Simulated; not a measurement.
Db10+, 95 electrons, occupied as [Rn] 5f9.

Calculated with a radial shooting solver on a logarithmic mesh with Libxc functionals: Dirac Kohn-Sham, OLYP, spin-unpolarised, spherical densities, finite nucleus; open shells are shared between the two j in proportion to 2j + 1; Fermi nuclear charge, rms radius 5.96 fm (estimated from 0.836 A^(1/3) + 0.57 fm).

Energy parts (hartree):
part                        energy
total                  -39702.4139
kinetic                 53110.1763
electron-nucleus      -106042.8485
Hartree                 13852.1123
exchange-correlation     -621.8540

Orbitals (lengths in bohr, moments of r in powers of bohr):
orbital,occ.,eigenvalue (hartree),<1/r>,<r^4>
1s1/2,2,-5925.364,159.1,9.351e-08
2s1/2,2,-1173.222,41.68,0.00001173
2p1/2,2,-1139.382,41.90,6.346e-06
2p3/2,4,-861.2481,26.61,0.00001575
3s1/2,2,-313.2816,14.85,0.0004181
3p1/2,2,-297.1755,14.82,0.0003432
3p3/2,4,-230.9079,10.75,0.0006618
3d3/2,4,-205.6844,10.65,0.0004041
3d5/2,6,-193.4760,9.964,0.0004814
4s1/2,2,-90.69408,6.363,0.007981
4p1/2,2,-83.02532,6.269,0.007817
4p3/2,4,-64.61269,4.877,0.01386
4d3/2,4,-52.59412,4.709,0.01349
4d5/2,6,-49.42644,4.465,0.01559
4f5/2,6,-33.59623,4.241,0.01357
4f7/2,8,-32.68919,4.150,0.01452
5s1/2,2,-26.64945,2.928,0.1212
5p1/2,2,-23.35208,2.822,0.1355
5p3/2,4,-18.29037,2.289,0.2381
5d3/2,4,-13.43843,2.089,0.3282
5d5/2,6,-12.67948,1.993,0.3805
6s1/2,2,-8.78806,1.340,1.935
6p1/2,2,-7.60337,1.249,2.490
5f5/2,3.85714,-7.03573,1.630,0.8507
5f7/2,5.14286,-6.88402,1.596,0.9143
6p3/2,4,-6.42005,1.047,4.298
6d3/2,0,-4.84533,0.8904,8.026
6d5/2,0,-4.69301,0.8577,9.124
7s1/2,0,-4.18012,0.6752,24.16

The highest occupied level is 6p3/2 at -174.70 eV. Summed over all electrons, <r^2> = 29.89 bohr^2, which gives a Langevin (diamagnetic) susceptibility term of -23.7 x 10^-6 cm^3/mol. For comparison, the ionisation energy in NIST's Atomic Spectra Database is 196 eV (theoretical). In exact Kohn-Sham theory the highest level is minus the ionisation energy, but local and semilocal functionals leave it too shallow, through self-interaction and a potential that decays too fast; potentials with the right tail come closer.

Beside tabulated values, note that spin-unpolarised runs miss the spin-polarisation part of the exchange energy of open shells.

Run time: the run behind this needed 0.19 s of wall time on one thread of Intel Xeon Platinum 8375C. The host was shared, so the time is rough.
